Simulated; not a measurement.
Results at the PBE0-D4/def2-TZVP geometry: LUMO energy (PBE/def2-TZVPP) -0.75 eV; HOMO–LUMO gap (PBE0/def2-TZVPP) 7.66 eV; HOMO energy (B3LYP/def2-TZVPP) -7.37 eV.

Each molecule was computed in one conformer, which needn't be the lowest.

(1) Which molecule gave them?
A. `CO[SiH](N)[SiH3]`
B. `C[Si](Cl)(Cl)C#N`
C. `CN([SiH3])[SiH2]O`
D. `S[Si](S)(Cl)Cl`

Results:

(1) A. The others give `CN([SiH3])[SiH2]O`: -0.57, 7.54, -7.04; `C[Si](Cl)(Cl)C#N`: -1.95, 8.68, -9.40; `S[Si](S)(Cl)Cl`: -1.50, 7.52, -7.79.

B3LYP here is the variant with VWN-RPA as its local correlation; programs differ in this.

Wall time of a run on species here: PBE0-D4/def2-TZVP vibrational analysis, 79 s. It ran on one NVIDIA H100 GPU, with 2 threads of AMD EPYC 7R13. Shared host and GPU; development build.
